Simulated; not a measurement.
Li+, configuration [He] (the NIST ground configuration).

Calculated with a radial shooting solver on a logarithmic mesh with Libxc functionals: Dirac Kohn-Sham, LDA (Slater exchange, Perdew-Wang correlation), spin-unpolarised, spherical densities, finite nucleus; Fermi nuclear charge, rms radius 2.444 fm.

Energy parts (Ry):
part                     energy
total                 -14.28591
kinetic                14.11722
electron-nucleus      -31.83115
Hartree                 6.48821
exchange-correlation   -3.06020

Orbitals (lengths in bohr, moments of r in powers of bohr; <r^-3> diverges for s and p1/2; r(max) is where P^2 peaks):
[
 {"orbital": "1s1/2", "occ.": "2", "eigenvalue (Ry)": "-4.38025", "<r^-3>": "-", "r(max)": "0.3648", "<1/r>": "2.653", "small-component weight": "9.39e-05"},
 {"orbital": "2s1/2", "occ.": "0", "eigenvalue (Ry)": "-0.47993", "<r^-3>": "-", "r(max)": "2.618", "<1/r>": "0.4413", "small-component weight": "1.02e-05"},
 {"orbital": "2p1/2", "occ.": "0", "eigenvalue (Ry)": "-0.33594", "<r^-3>": "-", "r(max)": "2.632", "<1/r>": "0.3693", "small-component weight": "7.35e-06"},
 {"orbital": "2p3/2", "occ.": "0", "eigenvalue (Ry)": "-0.33591", "<r^-3>": "0.1676", "r(max)": "2.633", "<1/r>": "0.3693", "small-component weight": "7.35e-06"}
]

The highest occupied level is 1s1/2 at -59.596 eV. The density falls to 0.001 e/bohr^3 at r = 1.86 bohr. Summed over all electrons, <r^2> = 0.9364 bohr^2, which gives a Langevin (diamagnetic) susceptibility term of -0.742 x 10^-6 cm^3/mol. The electron density at the nucleus is 13.49 e/bohr^3.

Run time: the calculation behind this took 0.04 s (wall time) on one thread of Arm Neoverse N1. The host was shared, so the time is rough.
